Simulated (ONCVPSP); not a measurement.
# Logarithmic derivatives: tellurium, ONCV

```
Element                 : tellurium (Te)
Generator               : ONCVPSP 4.0.1
Type                    : optimised norm-conserving Vanderbilt (ONCV)
Functional              : PBE
Relativity              : scalar-relativistic
Frozen core             : [Kr]
Valence charge          : 16
Reference configuration : 4d10 5s2 5p4
Partial waves           : 5s: rc 1.85 bohr, ncon 4, nbas 9, qcut 3.5 1/bohr, 3 projectors, debl 2.1 Ha; 5p: rc 2.30 bohr, ncon 4, nbas 8, qcut 3.9 1/bohr, 2 projectors, debl 0.7 Ha; 4d: rc 1.15 bohr, ncon 5, nbas 9, qcut 14.3 1/bohr, 2 projectors, debl 0.5 Ha; f scattering state at 0.27 Ha: rc 1.95 bohr, ncon 4, nbas 7, qcut 5.5 1/bohr, 3 projectors, debl 2.9 Ha
Local potential         : polynomial inside 0.85 bohr (lpopt 5, dvloc0 0 Ha)
Core correction         : polynomial model core, fcfact 0.5
```

In the d channel the program set the typed energies aside and used -1.531, 0.250 Ha.

The phase is arctan(r·R′/R) of the radial function R(r), unwrapped; energies in Ha, scanned from -3 to 5 Ha. A pole is an energy at which the radial function vanishes at the test radius. The pseudo phase is shifted by a multiple of π to meet the all-electron one at the reference energy, and phase errors are pseudo minus all-electron; the curves can meet again beyond the range given. Levels narrower than the energy grid can be missing from the lists of poles.

For each channel, where are the poles, and over which energies does the pseudopotential scatter like the atom?

```
channel  radius (bohr)  reference energy (Ha)  poles, all-electron  poles, pseudo  unbroken range about the reference energy with phases within 0.05 rad  phase error 1 Ha above the reference energy (rad)
      s           1.87                  -0.56                 1.82           1.82                                                        the whole range                                             -0.000
      p           2.34                  -0.22                 1.06           1.05                                                              below 2.6                                             -0.000
      d           1.17                  -1.53                 0.83           0.83                                                        the whole range                                             +0.000
      f           1.98                   0.27                 1.59           1.59                                                        the whole range                                             -0.001
```

Note: ghosts flagged at negative energy: s at -146.3 eV, p at -144.9 eV; no localised positive-energy state flagged. A true bound ghost makes a file unfit for plane-wave use.

Phases in the f channel:

```tsv
E (Ha)	all-electron	pseudo
-2.98	1.339	1.338
-2.54	1.319	1.319
-2.10	1.295	1.294
-1.66	1.262	1.262
-1.22	1.215	1.215
-0.78	1.144	1.143
-0.34	1.016	1.015
0.10	0.719	0.719
0.54	-0.171	-0.171
0.98	-1.133	-1.134
1.42	-1.486	-1.486
1.86	-1.687	-1.688
2.30	-1.920	-1.921
2.74	-2.496	-2.497
3.18	-3.786	-3.786
3.62	-4.302	-4.302
4.06	-4.479	-4.479
4.50	-4.570	-4.570
4.94	-4.629	-4.629
```

Cost: the ONCVPSP run behind this took 6.9 s of wall time on one thread (processor not recorded).
